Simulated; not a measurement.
Calculated with an electronic-structure code (gas phase, PBE0-D4/def2-TZVP geometries, no zero-point term in ΔE). CBS: MP2 limit from def2 TZ/QZ plus the TZ coupled-cluster correction, frozen cores. Functionals use def2-TZVPP. For Ge, Se outer-core shells are correlated without core-valence functions, which leaves a few kJ/mol of doubt a bond. Scalar relativity is left out up to krypton. One conformer a species, not always the lowest.

Consider the formal exchange of groups at the Se–Si bond: `[SeH][SiH]1[NH][AlH]1` + `[CH2]1[CH2][GeH2]1` → `[SeH][CH]1[CH2][GeH2]1` + `[NH]1[AlH][SiH2]1`.

`[SeH][SiH]1[NH][AlH]1`:

Cartesian coordinates in Å:
```
Se -1.073 -0.210 2.224
Si -0.571 -0.280 -0.009
N 0.758 0.715 -0.571
Al 1.455 -0.885 -0.910
H -2.374 0.440 2.017
H -1.879 -0.055 -0.684
H 0.869 1.719 -0.582
H 2.815 -1.443 -1.485
```

`[CH2]1[CH2][GeH2]1`:

```xyz
9

C     0.359    0.229   -0.886
C    -0.821   -0.485   -0.237
Ge    0.434    0.241    1.056
H     1.077   -0.388   -1.415
H     0.152    1.167   -1.388
H    -1.791   -0.008   -0.321
H    -0.866   -1.563   -0.348
H     1.394   -0.716    1.751
H     0.062    1.522    1.789
```

`[SeH][CH]1[CH2][GeH2]1`:

Z-matrix (Å, degrees):
```
C
C 1 1.527
Ge 1 1.947 2 66.6
Se 1 1.927 2 115.1 3 -115.6
H 1 1.085 2 115.1 3 110.3
H 2 1.085 1 116.6 3 -112.4
H 2 1.085 1 116.7 3 109.1
H 3 1.523 1 117.4 2 104.3
H 3 1.520 1 117.5 2 -104.5
H 4 1.469 1 96.8 2 142.5
```

`[NH]1[AlH][SiH2]1`:

Cartesian coordinates in Å:
```
N 0.593 0.602 -0.285
Al -0.843 0.955 0.694
Si -0.044 -1.035 -0.136
H 1.415 0.941 -0.760
H -1.500 2.246 1.321
H 0.829 -2.012 0.580
H -0.451 -1.696 -1.412
```

```csv
species,PBE0 energy (Eh)
`[SeH][SiH]1[NH][AlH]1`,-2990.12701
`[CH2]1[CH2][GeH2]1`,-2156.43919
`[SeH][CH]1[CH2][GeH2]1`,-4557.70710
`[NH]1[AlH][SiH2]1`,-588.81177
```

Task: Work out ΔE.

Result: ΔE = (-4557.70710) + (-588.81177) − (-2990.12701) − (-2156.43919) = 0.04733 Eh = +1.29 eV. CCSD(T)/CBS gives +1.23 eV.

Largest T1 diagnostic among the species: 0.015.

In def2-TZVPP, CCSD(T) changes the Hartree–Fock value by −0.06 eV (the triples alone add −0.00 eV) and MP2 changes it by −0.05 eV.

Wall times of runs on species here (7 to 10 atoms): PBE0-D4/def2-TZVPP single point (4 runs), 2.4 to 3.9 s each; PBE0-D4/def2-TZVP relaxation (4 runs), 15 to 38 s each; CCSD(T)/def2-TZVPP single point (4 runs), 20 s to 4.5 min each; PBE0-D4/def2-TZVP vibrational analysis (3 runs), 59 s to 2.1 min each. They ran on 2 to 4 threads of Arm Neoverse V1 or Arm Neoverse V2. The hosts were shared with other jobs. The program was a development build.
